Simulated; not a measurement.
Isolated molecules relaxed with PBE0-D4/def2-TZVP; ΔE leaves out vibrations. CCSD(T)/CBS adds triple-zeta CCSD(T) − MP2 to the extrapolated MP2 energy (def2 sets, frozen cores). Double bonds are as drawn, so ΔE can hold a change between cis and trans. Functionals use def2-TZVPP. One conformer a species, not always the lowest.

Reaction (redistribution): `[CH3][Al]([NH2])[SiH2][SiH3]` + `O/C=N/[SiH3]` → `[CH3][Al]([NH2])[OH]` + `[SiH3]/N=C\[SiH2][SiH3]`

`[CH3][Al]([NH2])[SiH2][SiH3]`:

Z-matrix (Å, degrees):
```
C
Al 1 1.950
H 1 1.095 2 110.8
H 1 1.093 2 112.5 3 120.8
H 1 1.095 2 111.1 3 -118.2
N 2 1.770 1 120.2 3 -119.5
Si 2 2.450 1 123.2 3 58.3
H 6 1.007 2 124.6 1 -179.7
H 6 1.008 2 125.3 1 -0.1
Si 7 2.340 2 110.7 1 -66.7
H 7 1.494 2 112.9 1 172.6
H 7 1.494 2 111.7 1 52.1
H 10 1.490 7 109.8 2 57.7
H 10 1.489 7 112.9 2 178.5
H 10 1.490 7 110.1 2 -60.6
```

`O/C=N/[SiH3]`:

```xyz
9

O    -2.260   -0.649    0.665
C    -1.008   -0.610    0.203
N    -0.293    0.420    0.235
Si    1.329    0.517   -0.352
H    -2.460    0.237    1.001
H    -0.729   -1.594   -0.192
H     1.800   -0.786   -0.912
H     1.397    1.552   -1.413
H     2.223    0.913    0.765
```

`[CH3][Al]([NH2])[OH]`:

Z-matrix (Å, degrees):
```
C
Al 1 1.941
H 1 1.094 2 111.0
H 1 1.094 2 110.9 3 -118.4
H 1 1.093 2 112.4 3 120.9
N 2 1.771 1 121.8 3 -125.2
O 2 1.701 1 118.1 3 54.9
H 6 1.007 2 123.8 1 0.2
H 6 1.006 2 126.3 1 -179.7
H 7 0.955 2 124.7 1 179.5
```

`[SiH3]/N=C\[SiH2][SiH3]`:

```xyz
14

Si   -0.136    0.212   -2.339
N    -0.572   -1.206   -1.435
C    -0.843   -1.345   -0.209
Si   -0.877   -0.009    1.162
Si    1.321    0.495    1.793
H    -1.173    0.404   -3.382
H    -0.020    1.463   -1.531
H     1.175   -0.068   -2.974
H    -1.075   -2.368    0.136
H    -1.621   -0.576    2.320
H    -1.583    1.208    0.683
H     1.343    1.559    2.833
H     1.973   -0.726    2.338
H     2.089    0.958    0.607
```

CCSD(T)/CBS gives -91.1 kJ/mol.

Problem. Another level gave -58.9 kJ/mol. Which?
A. SCS-MP2/def2-TZVPP
B. ωB97X-V/def2-TZVPP
C. ωB97M-V/def2-TZVPP
D. PBE0/def2-TZVPP

Solution. D. PBE0 -58.9, SCS-MP2/def2-TZVPP -93.1, ωB97X-V -75.4, ωB97M-V -84.6 kJ/mol.

Largest T1 diagnostic among the species: 0.014.

From PBE to PBE0 (25 % exact exchange), in def2-TZVPP and without D4, ΔE moves by −3.2 kJ/mol. The D4 term adds −7.6 kJ/mol with B3LYP and −4.1 kJ/mol with PBE0; it sums over pairs of atoms, weighted by their polarisabilities, and B3LYP, whose exchange is more repulsive, gets the larger term.

B3LYP here is the variant with VWN-RPA as its local correlation; programs differ in this.

CCSD(T)/CBS has its own doubt, a few kJ/mol and more with outer-core shells, so smaller differences from it don't rank the levels.

Wall times of runs on species here (9 to 15 atoms): PBE0-D4/def2-TZVPP single point (4 runs), 1.7 to 4.5 s each on 2 to 4 threads, plus one NVIDIA H100 GPU for one of the runs; wB97X-V/def2-TZVPP single point (4 runs), 2.1 to 11 s each on 2 to 4 threads, plus one NVIDIA H100 GPU for one of the runs; B97M-V/def2-TZVPP single point (2 runs), 7 to 12 s each on 2 threads; PBE0-D4/def2-TZVP relaxation (4 runs), 21 to 63 s each on 2 to 4 threads, plus one NVIDIA H100 GPU for one of the runs; CCSD(T)/def2-TZVPP single point (4 runs), 3.8 s to 14 min each on 2 to 4 threads, plus one NVIDIA H100 GPU for one of the runs; PBE0-D4/def2-TZVP vibrational analysis (2 runs), 2.1 to 2.2 min each on 2 threads. They ran on various AMD EPYC and Arm Neoverse processors (where recorded). Some hosts and some GPUs were shared, so the times are rough. The program was a development build.
